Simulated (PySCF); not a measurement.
Cyclo-(F2GeCH2)2, C2H4F4Ge2.
Geometry (PBE0-D3(BJ)/def2-SVP, Å), atoms numbered from 1 in this order:
```
atom  x, y, z in Å
Ge1   -1.3331    0.1382   -0.0644
F2    -2.2178    1.3370   -0.9402
F3    -2.5322   -0.8362    0.7094
C4     0.0433    0.8439    1.1412
Ge5    1.3520   -0.1550    0.0748
F6     2.2393   -1.3546    0.9465
F7     2.5511    0.8229   -0.6947
C8    -0.0242   -0.8583   -1.1331
H9    -0.0483    0.5195    2.1879
H10    0.1656    1.9364    1.1042
H11   -0.1456   -1.9510   -1.1031
H12    0.0654   -0.5255   -2.1774
```

The closed-shell ground state was solved at several levels (PySCF, density fitting, gas phase). The calculation is non-relativistic and has no spin–orbit coupling, an omission that weighs most on germanium. The dipole stays under 0.02 D at every level.

| level | basis functions | total energy (Eh) | HOMO (eV) | LUMO (eV) | gap (eV) |
| --- | --- | --- | --- | --- | --- |
| B3LYP/pcSseg-1 (pcSseg-2 on Ge) | 248 | -4632.3265 | -8.77 | -1.29 | 7.48 |
| PBE/pcSseg-1 (pcSseg-2 on Ge) | 248 | -4631.1406 | -7.67 | -1.94 | 5.73 |
| CAM-B3LYP/def2-SVPD | 240 | -4631.4123 | -10.48 | -0.37 | 10.11 |
| PBE/pcJ-1 (pcSseg-1 on Ge) | 284 | -4630.6482 | -7.69 | -1.91 | 5.78 |

Question: What might PBE0/pcSseg-1 (pcSseg-2 on Ge) (248 basis functions) give for the same quantities?

Answer: Total energy -4631.2307 Eh, HOMO -9.05 eV, LUMO -0.97 eV, gap 8.08 eV.

Question: Over all these levels, which gives the widest orbital gap and which the narrowest?

Answer: CAM-B3LYP/def2-SVPD (range-separated hybrid) has the widest, 10.11 eV, and PBE/pcSseg-1 (pcSseg-2 on Ge) (GGA) the narrowest, 5.73 eV. Functional and basis both differ between the two, so the spread mixes both effects.

Question: In the pcSseg-1 (pcSseg-2 on Ge) basis, how does the gap go with the fixed share of exact exchange?

Answer: PBE (0 %) 5.73 eV; B3LYP (20 %) 7.48 eV; PBE0 (25 %) 8.08 eV. Each rise in the share widens the gap here.

One conformer stands for the species.

Wall times with 12 atoms in the input: B3LYP/pcSseg-1 Ge:pcSseg-2 NMR shielding, 2.1 min; PBE/pcJ-1 Ge:pcSseg-1 indirect spin-spin coupling, 2.7 min; PBE/pcSseg-1 Ge:pcSseg-2 NMR shielding, 2.7 min; PBE0/pcSseg-1 Ge:pcSseg-2 NMR shielding, 2.8 min; TDDFT CAM-B3LYP/def2-SVPD, 9.3 min. They ran on one thread of Intel Xeon at 2.5 GHz. This isn't a like-for-like benchmark. The hosts were shared, so the times are rough.
